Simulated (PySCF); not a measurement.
## NQR parameters of Mo(H2O)(CO)5, C5H2MoO6

Bonds: Mo1-O2 2.335 Å, Mo1-C5 1.959 Å, Mo1-C7 2.053 Å, Mo1-C9 2.039 Å, Mo1-C11 2.043 Å, Mo1-C13 2.044 Å, C5-O6 1.152 Å, C7-O8 1.143 Å, C9-O10 1.146 Å, C11-O12 1.145 Å, C13-O14 1.145 Å. O2 carries H3, H4.

Method: field gradients with picture change at PBE0/pcSseg-1 (x2c-TZVPall-2c with s functions decontracted on Mo), spin–orbit X2C-1e with SNSO screening, isolated molecule, finite nuclei, PBE0-D3(BJ)/def2-SVP geometry; PySCF integrals, density fitting.

Quadrupole moments (barn): 95Mo -0.022, 17O -0.02558. Density functionals give field gradients at transition metals only roughly, most of all for d10 centres.

Task: Give Vzz, the asymmetry η and eQq/h.

Result: 
```
nucleus           atoms  Vzz (au)     η  eQq/h (MHz)
   95Mo             Mo1     1.611  0.02        -8.33
    17O              O2    -1.696  0.74        10.19
    17O              O6    -0.083  0.46         0.50
    17O  O8/O10/O12/O14    -0.268  0.08         1.61
```

Task: What do the heavy atoms' gradients become without picture change?

Result: 
```
atoms  with picture change  without
  Mo1                1.611    1.699
```

Vzz in au. Without picture change the untransformed operator acts on decoupled orbitals, whose amplitude near the nucleus is too large.

The PySCF run behind this (14 atoms in its input) needed 11 min of wall time on one thread of Arm Neoverse V1, with a peak memory of 2.1 GiB. The host was shared with other jobs.
